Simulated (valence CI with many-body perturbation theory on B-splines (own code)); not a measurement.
Values are calculated unless marked as measured or tabulated.
**Run record, Mt⁵⁺**

The program does CI of the valence electrons with many-body perturbation theory for a frozen closed Dirac-Fock core.

Command, and the settings that its task file holds:

```sh
python run_cv.py task.json out
```

```
atom Mt  Z=109  mass_number=277  rms_radius_fm=6.0196
core [Rn] 5f14
valence 6d5
avg = 1
basis = S
breit = 1
cap = 10000
capref = 1200
cscale = 1
de = 0.0
dress = 0
eps = 2e-08
extrap = 1
h = 0.27
hh = 1
l2 = 3
lcore = 6
maxit = 60
n2 = 5
natural = 1
nlev = 20
nno = [3, 3, 3, 3, 1]
nroot = 26
nsp = [3, 3, 2, 2, 0]
pt2 = 1
qed = 1
rpa = 1
s1 = 1
s2 = 1
s3 = 1
screen = 1
tol = 2e-05
whole = 1
```

(1) What became of the run, and why?

Results:

(1) It gave no result: the electrons of core and valence do not add up to the charge. The program said: "core and valence hold 105 electrons, the ion has 104".
